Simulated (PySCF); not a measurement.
Does the structure fit the spectrum?

A compound C$_{4}$H$_{5}$Cl$_{2}$F gives the data below (simulated from a calculation) and was assigned the structure `FC/C=C/C(Cl)Cl`.

13C{1H} NMR (computed): δ 88.4 (CH), 77.1 (CH), 34.8 (CH), 17.9 (CH2).

1H NMR (400 MHz, computed): δ 4.75 (d, 1H), 4.49 (m, 1H), 2.05 (m, 1H), 1.46 (m, 1H), 0.71 (m, 1H).

[PySCF 2.14: σ from GIAO-PBE0/pcSseg-1; geometry: GFN2-xTB; non-relativistic Hamiltonian; single conformer; isolated molecule]

Shifts are taken against calculated references (same method and geometry level): 1H (31.72 ppm), 13C (186.93 ppm) vs TMS.

(1) Compare with the shifts computed for the proposed structure, pairing carbons in order of shift.

(2) Which isomer fits?

Answers

(1) Atom-mapped SMILES (the numbers label the heavy atoms): `[F:1][CH2:2]/[CH:3]=[CH:4]/[CH:5]([Cl:6])[Cl:7]`. Hydrogens are named by the atom that carries them.

```tsv
atom	computed for proposal	given list	difference
C4	137.5	88.4	+49.1
C3	134.5	77.1	+57.4
C5	85.8	34.8	+51.0
C2	84.5	17.9	+66.6
```

The rms difference is 56.4 ppm and the largest +66.6 ppm at C2 (allylic sp3 CH2 bonded to F). The proposal doesn't fit.

(2) SMILES F[C@@H]1C[C@H]1C(Cl)Cl.

1. Carbon types of the structure: 3 × CH, 1 × CH2, which accounts for all hydrogens.
2. δC 88.4: sp3 CH bonded to 2 Cl; 2 electronegative neighbours deshield it.
3. δC 77.1, 34.8, 17.9: three-membered-ring carbon.
4. δH 4.75: hydrogen on an sp3 CH bonded to 2 Cl; its carbon carries Cl, an electronegative neighbour.
5. δH 4.49, 2.05, 1.46, 0.71: hydrogen on a three-membered-ring carbon.

Other isomers checked: FC/C=C\C(Cl)Cl (rms 58.5 ppm).

The shifts were computed for this structure.

Carbons that carry Cl, above all several Cl atoms, come out too deshielded, partly because spin–orbit coupling is missing. Splittings by 19F in the carbon and heteronuclear signals aren't shown, as no couplings were computed. Shifts are as computed. Against solution values, carbons near 30 ppm lie about +3 ppm off and those near 130 ppm about +5 ppm; carbons on Cl a further +6 ppm. Of 1309 compounds with measured shifts, 239 miss one by over three times the rms of a fit or turn the order of signals round; such compounds aren't used in these exercises. No couplings were computed; multiplicities are counted from neighbouring protons, with m where these are inequivalent, close in shift, in a saturated or five-membered ring or joined by F or P, and br s for small geminal =CH2 splittings.

Time and hardware: 3 timed runs behind this (PBE0/pcSseg-1 NMR shielding; inputs of 12 atoms) took 14 to 33 s of wall time each, on one thread of Arm Neoverse N1 or Arm Neoverse V1 (where recorded). Some hosts were shared with other jobs, which can slow a run.
